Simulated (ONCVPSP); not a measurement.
# Ac: ONCV pseudisation with LDA (Perdew-Zunger), scalar-relativistic reference atom.

| Property | Result |
| --- | --- |
| Element | actinium |
| Generator | ONCVPSP 4.0.1 |
| Type | optimised norm-conserving Vanderbilt (ONCV) |
| Functional | LDA (Perdew-Zunger) |
| Relativity | scalar-relativistic |
| Frozen core | [Xe] 4f14 5d10 |
| Valence charge | 11 |
| Reference configuration | 6s2 6p6 6d1 7s2 |
| Partial waves | 6s+7s: rc 2.85 bohr, ncon 3, nbas 6, qcut 4.2 1/bohr, 3 projectors, debl 3.8 Ha; 6p: rc 2.95 bohr, ncon 4, nbas 8, qcut 5.2 1/bohr, 2 projectors, debl 3.2 Ha; 6d: rc 4.00 bohr, ncon 5, nbas 10, qcut 3.6 1/bohr, 2 projectors, debl 2.5 Ha; f scattering state at 0.42 Ha: rc 3.40 bohr, ncon 4, nbas 9, qcut 3.1 1/bohr, 2 projectors, debl 3.9 Ha |
| Local potential | polynomial inside 2.20 bohr (lpopt 4, dvloc0 4 Ha) |
| Core correction | none |

In the f channel the program set the typed energies aside and used -0.004, 3.896 Ha.

All-electron outer shells of the reference configuration (LDA (Perdew-Zunger), scalar-relativistic, ld1.x):

```tsv
shell	level (eV)	outermost node (bohr)	outermost maximum (bohr)
6s	-40.82	0.83	1.45
6p	-20.25	0.95	1.75
7s	-4.09	1.90	3.71
6d	-2.38	1.17	2.65
```

(1) Estimate the cutoffs (Ha) at which the residual kinetic energy of the hardest occupied pseudo-wave falls to 1 and 0.1 mHa per electron.

(2) What does a ghost test show?

(3) Which valence shell sets the plane-wave cutoff?

Results:

(1) 6.5 Ha and 8.9 Ha. The cutoffs count occupied waves only; projector 2 of the f channel, the hardest unoccupied one, needs 34 Ha at the loose tolerance.

(2) No bound ghost flagged; no localised positive-energy state flagged.

(3) 6p: 7 Ha for 1 mHa per electron, against 5 Ha for 7s.

Its largest configuration-test error is -286 meV (6s1 6p6 6d1 7s2). 1 of 4 tests not solved or not reliable.

The ONCVPSP run behind this took 7.1 s on one thread (processor not recorded).
